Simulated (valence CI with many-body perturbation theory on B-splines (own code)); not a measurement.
**Energy levels of Mc101+**

Computed by valence CI with perturbative core correlation (CI+MBPT): four valence electrons over a frozen Dirac-Fock core [Ne], a basis of 11 s, 11 p, 10 d, 8 f, 5 g, 2 h functions for each j, with the one-electron correlation potential Σ1, the two-electron term Σ2, the three-electron term Σ3, Breit, model QED; selected CI, second order for the rest, scaled by the run's own slope (own B-spline code, finite nucleus).

The last digits are not significant, and no measured levels were compared; by estimate large intervals hold to a few tenths of a per cent, small ones and those within an open d or f shell to about a per cent. Among the levels kept, up to 1100 cm⁻¹ of a level comes from second order outside the variational space, and about a tenth of that is noise between levels of different J, which matters for small intervals. The start configuration was taken from a lighter ion of the sequence.

Levels 136 to 180 of 199, with energies above the lowest level, (3s^2 3p1/2^2) J=0. "Leading %" is the weight of the configuration and term that name the level; weights of strongly mixed levels are sums over their largest components and can fall short. In the jj column 3d3/2^4 stands for four electrons in 3d with j = 3/2. Lifetimes count E1, E2, E3, M1 and M2 decay at the calculated energies, and are blank where another channel may lead or the interval is too uncertain; long ones can be off by a factor of two.

| No. | Configuration | Term | J | E (eV) | Leading % | Second component | Lifetime | Leading jj |
| --- | --- | --- | --- | --- | --- | --- | --- | --- |
| 136 | 3s²3p4p | ³P | 1 | 11274 | 50 | 30 % 3s²3p4p ³S | 7.80 fs | 3s^2 3p1/2 4p3/2 (100 %) |
| 137 | 3s²3p4p | ³D | 2 | 11275 | 51 | 33 % 3s²3p4p ¹D | 7.79 fs | 3s^2 3p1/2 4p3/2 (100 %) |
| 138 | 3s3p²3d | ³D | 1 | 11286 | 61 | 15 % 3s3p²3d ⁵F | 2.64 fs | 3s 3p3/2^2 3d3/2 (96 %) |
| 139 | 3s3p²3d | ³F | 3 | 11307 | 32 | 29 % 3s3p²3d ¹F | 1.80 fs | 3s 3p3/2^2 3d3/2 (100 %) |
| 140 | 3s3p²3d | ³D | 2 | 11309 | 47 | 27 % 3s3p²3d ¹D | 2.52 fs | 3s 3p3/2^2 3d3/2 (98 %) |
| 141 | 3s3p²3d | ³P | 0 | 11313 | 78 | 11 % 3s3p²3d ¹S | 1.74 fs | 3s 3p3/2^2 3d3/2 (99 %) |
| 142 | 3s3p²3d | ³D | 1 | 11330 | 44 | 18 % 3s3p²3d ³P | 1.47 fs | 3s 3p3/2^2 3d3/2 (85 %) |
| 143 | 3s3p²3d | ³F | 2 | 11337 | 25 | 19 % 3s3p²3d ³D | 1.28 fs | 3s 3p3/2^2 3d3/2 (75 %) |
| 144 | 3s²3p4d | ³F° | 2 | 11430 | 74 | 20 % 3s²3p4d ¹D° | 5.08 fs | 3s^2 3p1/2 4d3/2 (100 %) |
| 145 | 3s²3p4d | ³D° | 1 | 11437 | 50 | 33 % 3s²3p4d ¹P° | 1.53 fs | 3s^2 3p1/2 4d3/2 (100 %) |
| 146 | 3p³3d | ³F° | 2 | 11549 | 38 | 18 % 3p³3d ³D° | 3.84 fs | 3p1/2 3p3/2^2 3d3/2 (83 %) |
| 147 | 3p³3d | ⁵D° | 1 | 11558 | 40 | 36 % 3p³3d ³D° | 3.32 fs | 3p1/2 3p3/2^2 3d3/2 (90 %) |
| 148 | 3p³3d | ⁵D° | 0 | 11566 | 49 | 22 % 3p³3d ³P° | 3.52 fs | 3p1/2 3p3/2^2 3d3/2 (89 %) |
| 149 | 3p³3d | ³F° | 3 | 11574 | 32 | 31 % 3p³3d ³G° | 2.94 fs | 3p1/2 3p3/2^2 3d3/2 (94 %) |
| 150 | 3p³3d | ³G° | 4 | 11574 | 43 | 34 % 3p³3d ¹G° | 3.36 fs | 3p1/2 3p3/2^2 3d3/2 (87 %) |
| 151 | 3s3p²4p | ³P° | 2 | 11602 | 37 | 17 % 3s3p²4p ⁵P° | 6.46 fs | 3s 3p1/2^2 4p3/2 (96 %) |
| 152 | 3p³3d | ⁵D° | 2 | 11604 | 20 | 11 % 3p³3d ¹D° | 2.80 fs | 3p1/2 3p3/2^2 3d3/2 (61 %) |
| 153 | 3s3p3d² | ⁵D° | 1 | 11607 | 24 | 13 % 3s3p3d² ⁵F° | 2.78 fs | 3s 3p3/2 3d3/2^2 (63 %) |
| 154 | 3p³3d | ³F° | 2 | 11613 | 55 | 15 % 3p³3d ¹D° | 3.08 fs | 3p1/2 3p3/2^2 3d3/2 (80 %) |
| 155 | 3p³3d | ³D° | 3 | 11615 | 14 | 12 % 3p³3d ¹F° | 3.25 fs | 3p1/2 3p3/2^2 3d3/2 (56 %) |
| 156 | 3s3p²4p | ³D° | 1 | 11615 | 29 | 22 % 3s3p²4p ¹P° | 5.33 fs | 3s 3p1/2^2 4p3/2 (100 %) |
| 157 | 3s3p3d² | ⁵D° | 0 | 11637 | 64 | 22 % 3s3p3d² ³P° | 2.24 fs | 3s 3p3/2 3d3/2^2 (89 %) |
| 158 | 3s3p3d² | ⁵G° | 3 | 11647 | 16 | 11 % 3s3p3d² ⁵F° | 2.11 fs | 3s 3p3/2 3d3/2^2 (75 %) |
| 159 | 3p³3d | ³D° | 1 | 11652 | 15 | 13 % 3p³3d ³P° | 2.46 fs | 3p1/2 3p3/2^2 3d3/2 (64 %) |
| 160 | 3s3p3d² | ³G° | 4 | 11654 | 27 | 25 % 3s3p3d² ³F° | 2.43 fs | 3s 3p3/2 3d3/2^2 (87 %) |
| 161 | 3s3p3d² | ⁵F° | 2 | 11658 | 16 | 12 % 3p³3d ³D° | 2.22 fs | 3s 3p3/2 3d3/2^2 (65 %) |
| 162 | 3s3p3d² | ⁵D° | 1 | 11671 | 18 | 17 % 3p³3d ³D° | 1.74 fs | 3p1/2 3p3/2^2 3d3/2 (66 %) |
| 163 | 3s²3p4d | ³F° | 3 | 11694 | 44 | 33 % 3s²3p4d ¹F° | 1.32 fs | 3s^2 3p1/2 4d5/2 (100 %) |
| 164 | 3s²3p4d | ³P° | 2 | 11698 | 46 | 34 % 3s²3p4d ³D° | 1.36 fs | 3s^2 3p1/2 4d5/2 (96 %) |
| 165 | 3s3p3d² | ³P° | 2 | 11701 | 27 | 13 % 3s3p3d² ⁵P° | 1.88 fs | 3s 3p3/2 3d3/2^2 (74 %) |
| 166 | 3s3p3d² | ³F° | 2 | 11720 | 37 | 15 % 3s3p3d² ¹D° | 1.38 fs | 3s 3p3/2 3d3/2^2 (85 %) |
| 167 | 3s3p3d² | ³D° | 1 | 11720 | 26 | 11 % 3s3p3d² ¹P° | 1.44 fs | 3s 3p3/2 3d3/2^2 (80 %) |
| 168 | 3s3p3d² | ³G° | 3 | 11728 | 30 | 13 % 3s3p3d² ¹F° | 1.30 fs | 3s 3p3/2 3d3/2^2 (75 %) |
| 169 | 3s3p²4d | ³D | 2 | 11761 | 26 | 14 % 3s3p²4d ³F | 2.83 fs | 3s 3p1/2^2 4d3/2 (90 %) |
| 170 | 3s3p²4d | ³D | 1 | 11765 | 49 | 32 % 3s3p²4d ⁵F | 5.24 fs | 3s 3p1/2^2 4d3/2 (100 %) |
| 171 | 3s3p3d² | ³P° | 1 | 11778 | 20 | 17 % 3s3p3d² ¹P° | 1.24 fs | 3s 3p3/2 3d3/2^2 (78 %) |
| 172 | 3s²3p4f | ³G | 3 | 11787 | 73 | 19 % 3s²3p4f ¹F | 580 as | 3s^2 3p1/2 4f5/2 (100 %) |
| 173 | 3s3p²3d | ⁵F | 5 | 11797 | 65 | 34 % 3s3p²3d ³G | 15.9 fs | 3s 3p3/2^2 3d5/2 (100 %) |
| 174 | 3s²3p4f | ³F | 2 | 11804 | 40 | 30 % 3s²3p4f ¹D | 631 as | 3s^2 3p1/2 4f5/2 (90 %) |
| 175 | 3s3p²3d | ³F | 4 | 11804 | 49 | 38 % 3s3p²3d ⁵D | 13.3 fs | 3s 3p3/2^2 3d5/2 (100 %) |
| 176 | 3s3p²3d | ³P | 0 | 11848 | 71 | 23 % 3s3p²3d ¹S | 13.9 fs | 3s 3p3/2^2 3d5/2 (99 %) |
| 177 | 3s3p²3d | ³P | 1 | 11857 | 45 | 18 % 3s3p²3d ³S | 7.33 fs | 3s 3p3/2^2 3d5/2 (100 %) |
| 178 | 3s3p²3d | ³D | 3 | 11860 | 40 | 18 % 3s3p²3d ¹F | 9.05 fs | 3s 3p3/2^2 3d5/2 (100 %) |
| 179 | 3s3p²3d | ³P | 2 | 11887 | 36 | 28 % 3s3p²3d ³D | 11.0 fs | 3s 3p3/2^2 3d5/2 (99 %) |
| 180 | 3s3p²3d | ³D | 3 | 11888 | 73 | 6 % 3s3p²3d ³F | 4.30 fs | 3s 3p3/2^2 3d5/2 (100 %) |

Where two levels of one J and parity lie close, their mixing, g and order are uncertain.

Cost: the run behind this needed 3.9 min on one thread of Arm Neoverse N1. The host was shared with other jobs, which can slow a run.
